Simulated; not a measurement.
All-electron atom: the titanium ion Ti+ in [Ar] 3d2 4s1 (the NIST ground configuration).

Calculated with a radial shooting solver on a logarithmic mesh with Libxc functionals: non-relativistic Kohn-Sham, PBE, spin-unpolarised, spherical densities, point nucleus.

Energy parts (eV):
total: -23097.396
kinetic: 23076.730
electron-nucleus: -54559.659
Hartree: 9514.979
exchange-correlation: -1129.445

Orbitals (lengths in bohr, moments of r in powers of bohr; r(max) is where P^2 peaks; r(90%) holds 90 % of the orbital's charge):
| orbital | occ. | eigenvalue (eV) | <r^2> | r(90%) | <r> | r(max) |
|---|---|---|---|---|---|---|
| 1s | 2 | -4843.957 | 0.006608 | 0.125 | 0.07017 | 0.04613 |
| 2s | 2 | -538.1320 | 0.1268 | 0.509 | 0.3276 | 0.2713 |
| 2p | 6 | -450.6719 | 0.1043 | 0.478 | 0.2909 | 0.2205 |
| 3s | 2 | -69.0709 | 1.187 | 1.52 | 1.014 | 0.8759 |
| 3p | 6 | -46.0550 | 1.394 | 1.68 | 1.088 | 0.9044 |
| 3d | 2 | -11.5103 | 2.986 | 2.63 | 1.508 | 0.9749 |
| 4s | 1 | -10.2719 | 11.72 | 4.75 | 3.210 | 2.767 |

The highest occupied level is 4s at -10.272 eV. Summed over all electrons, <r^2> = 29.33 bohr^2, which gives a Langevin (diamagnetic) susceptibility term of -23.2 x 10^-6 cm^3/mol. For comparison, the ionisation energy in NIST's Atomic Spectra Database is 13.576 eV (measured). In exact Kohn-Sham theory the highest level is minus the ionisation energy, but local and semilocal functionals leave it too shallow, through self-interaction and a potential that decays too fast; potentials with the right tail come closer.

Beside tabulated values, note that spin-unpolarised runs miss the spin-polarisation part of the exchange energy of open shells.

Cost: the run behind this took 0.1 s (wall time) on one thread of Arm Neoverse N1. The host was shared with other jobs.
